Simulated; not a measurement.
`[AlH2][SiH]([SiH3])[SiH3]` + `C=C[SiH](F)F` → `C=C[Si](F)(F)[SiH3]` + `[AlH2][SiH2][SiH3]`  (formal exchange of groups at the Si–Si bond)

Gas-phase electronic energies from the program, PBE0-D4/def2-TZVP geometries. CBS: MP2 limit from def2 TZ/QZ plus the TZ coupled-cluster correction, frozen cores. One conformer a species, not always the lowest.

```csv
species,CCSD(T)/CBS(def2) energy (Eh)
`[AlH2][SiH]([SiH3])[SiH3]`,-1114.63436
`C=C[SiH](F)F`,-567.29655
`C=C[Si](F)(F)[SiH3]`,-857.57242
`[AlH2][SiH2][SiH3]`,-824.34741
```

(1) Work out ΔE.

Largest T1 diagnostic among the species: 0.014.

## Answers

(1) ΔE = (-857.57242) + (-824.34741) − (-1114.63436) − (-567.29655) = 0.01108 Eh = +29.1 kJ/mol.

In def2-TZVPP, CCSD(T) changes the Hartree–Fock value by +5.2 kJ/mol (the triples alone add +1.2 kJ/mol) and MP2 changes it by +10.1 kJ/mol. From PBE to PBE0 (25 % exact exchange), in def2-TZVPP and without D4, ΔE moves by +3.0 kJ/mol.

Wall-clock times of runs on species here: PBE0-D4/def2-TZVP vibrational analysis (2 runs), 96 s to 3.5 min each. They ran on 2 threads of Intel Xeon Platinum 8488C (where recorded). Some shared hosts; development build.
